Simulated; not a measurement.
CH₄OSeSi (`O[SiH]1C[Se]1`), relaxed with RKS PBE0-D4/def2-TZVP in the Gaussian-basis code of the program from a PBE-D4/def2-SVP geometry. The force threshold is 0.005 eV/Å; the program also tests the step.

Charge 0, multiplicity 1.

Start:

```xyz
8

O     0.911   -0.638   -1.488
Si   -0.068    0.321   -0.528
C    -0.462   -0.366    1.138
Se    0.706    1.324    1.330
H     1.403   -0.175   -2.190
H    -1.101    1.042   -1.337
H     0.070   -1.270    1.481
H    -1.458   -0.237    1.595
```

```tsv
step	energy (eV)	largest force (eV/Å)	largest move (Å)
1	-76365.0259	0.922	0.000
2	-76365.0737	0.636	0.032
3	-76365.0832	0.119	0.027
4	-76365.0849	0.073	0.011
5	-76365.0854	0.052	0.005
6	-76365.0861	0.029	0.013
7	-76365.0862	0.012	0.005
8	-76365.0862	0.003	0.003
```

End:

```xyz
8

O     0.897   -0.609   -1.469
Si   -0.064    0.311   -0.522
C    -0.460   -0.368    1.121
Se    0.693    1.306    1.312
H     1.391   -0.186   -2.174
H    -1.086    1.029   -1.311
H     0.066   -1.251    1.471
H    -1.437   -0.232    1.571
```

Run time 25 s (4 threads of an Arm Neoverse V1 on a shared host); peak host memory 0.45 GiB.
